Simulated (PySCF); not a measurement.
# Two-component Hartree-Fock for U(53+) (uranium, charge +53)

Start: [Kr] 4d3; 4d3/2 filled at m_j = -1/2, +1/2, +3/2. Calculated with PySCF 2.14 in an uncontracted even-tempered set (16 s from 8.3 bohr⁻², ratio 2.8; 14 p from 11 bohr⁻², ratio 2.8; 9 d from 11 bohr⁻², ratio 2.8; 3 f from 40 bohr⁻², ratio 3): generalised Hartree-Fock with the X2C-1e Hamiltonian and a Gaussian nucleus; one run each with spin-orbit coupling (SO) switched off, then screened by Boettger's factors.

| spinor shell | electrons | ε, spin-free (eV) | ε, screened SO (eV) | weight of nominal j (screened SO) | rms radius, screened SO (bohr) |
| --- | --- | --- | --- | --- | --- |
| 1s1/2 | 2 | -119172.3 | -119088.1 | 1.000 | 0.0153 |
| 2s1/2 | 2 | -24760.9 | -24731.2 | 1.000 | 0.0619 |
| 2p1/2 | 2 | -21109.5 | -23934.4 | 1.000 | 0.0518 |
| 3s1/2 | 2 | -8354.0 | -8342.2 | 1.000 | 0.156 |
| 3p1/2 | 2 | -7315.5 | -7987.5 | 1.000 | 0.148 |
| 3p3/2 | 4 | -7315.5 | -7063.3 | 1.000 | 0.166 |
| 3d3/2 | 4 | -6413.7 | -6524.4 | 1.000 | 0.144 |
| 3d5/2 | 6 | -6413.7 | -6328.9 | 1.000 | 0.148 |
| 4s1/2 | 2 | -3834.8 | -3830.2 | 1.000 | 0.327 |
| 4p1/2 | 2 | -3456.7 | -3684.9 | 1.000 | 0.321 |
| 4p3/2 | 4 | -3456.7 | -3368.9 | 1.000 | 0.349 |
| 4d3/2 | 3 | -3122.9 | -3151.9 | 0.999 | 0.332 |

(1) Where does 2p3/2 lie, and what is the 2p spin-orbit splitting (screened SO)?

| quantity | spin-free | screened SO |
| --- | --- | --- |
| E (hartree) | -25844.67290 | -25933.15806 |
| M_J | 3/2 | 3/2 |
| ⟨J²⟩ | 6.751 | 3.755 |
| ⟨L²⟩ | 12.001 | 7.643 |
| ⟨S²⟩ | 3.750 | 2.209 |

Each row is a mean over spinors that exchange with the open shell spreads.

Breit and QED terms are absent; they matter most for the inner s and p1/2 levels.

Densities and radii are taken from the X2C orbitals without a picture-change correction, which distorts them close to the nucleus.

Without spin-orbit coupling the j labels of p, d and f shells carry no meaning; the spin-free column gives the mean over the occupied spinors of each nl shell, and its ⟨J²⟩ belongs to a mixture of degenerate components.

## Answers

(1) At -20096.3 eV, 3838.2 eV above 2p1/2.

Timing: of two timed runs behind this, the shorter took 8.7 s of wall time and the longer 24 s, on one thread of Arm Neoverse N1. The hosts were shared with other jobs. Work shared with other runs, such as the integrals, isn't counted.
